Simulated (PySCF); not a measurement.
Species: PtCpH(PH3), C₅H₉PPt (singlet state).
Geometry (PBE0-D3(BJ)/def2-SVP, Å), atoms numbered from 1 in this order:
```xyz
16
C5H9PPt angstrom
Pt     0.1937   -0.0123   -0.7029
C      1.6839   -0.2010    0.9772
C      0.7133   -1.2012    1.2967
C     -0.5021   -0.5287    1.5563
C     -0.2592    0.8893    1.5324
C      1.0886    1.0969    1.1999
H      2.7346   -0.3817    0.7546
H      0.8676   -2.2782    1.2782
H     -1.4513   -1.0025    1.8049
H     -0.9985    1.6644    1.7290
H      1.5937    2.0557    1.0999
H      1.1668    0.0533   -1.9184
P     -1.3485   -0.0384   -2.2610
H     -1.0044    0.3910   -3.5669
H     -2.5378    0.7273   -2.0980
H     -1.9746   -1.2680   -2.6154
```

The closed-shell ground state was solved at several levels (PySCF, density fitting, gas phase). Atoms past krypton carry effective core potentials; spin–orbit coupling is left out.

```
                           level  basis functions  HOMO (eV)  LUMO (eV)  gap (eV)  dipole (D)
 PBE0/pcSseg-1 (def2-TZVP on Pt)              194      -5.37      -0.67      4.70        2.44
B3LYP/pcSseg-1 (def2-TZVP on Pt)              194      -5.16      -0.89      4.27        2.35
```

Task: What might B3LYP/def2-SVPD (231 basis functions) give for the same quantities?

Result: HOMO -5.17 eV, LUMO -0.98 eV, gap 4.19 eV, dipole 2.27 D.

Task: Over all these levels, which gives the widest orbital gap and which the narrowest?

Result: PBE0/pcSseg-1 (def2-TZVP on Pt) (global hybrid, 25 % exact exchange) has the widest, 4.70 eV, and B3LYP/def2-SVPD (global hybrid, 20 % exact exchange) the narrowest, 4.19 eV. Functional and basis both differ between the two, so the spread mixes both effects.

Task: How far do the dipole and the HOMO energy spread over the levels?

Result: The dipole runs from 2.27 to 2.44 D (mean 2.35 D) and the HOMO from -5.37 to -5.16 eV.

Wall time of the runs with 16 atoms in the input: B3LYP/pcSseg-1 Pt:def2-TZVP NMR shielding, 95 s; PBE0/pcSseg-1 Pt:def2-TZVP NMR shielding, 2.5 min; TDDFT B3LYP/def2-SVPD, 5.1 min. They ran on one thread of Intel Xeon at 2.5 GHz. The times give a sense of scale, and aren't a controlled comparison. The hosts were shared with other jobs.
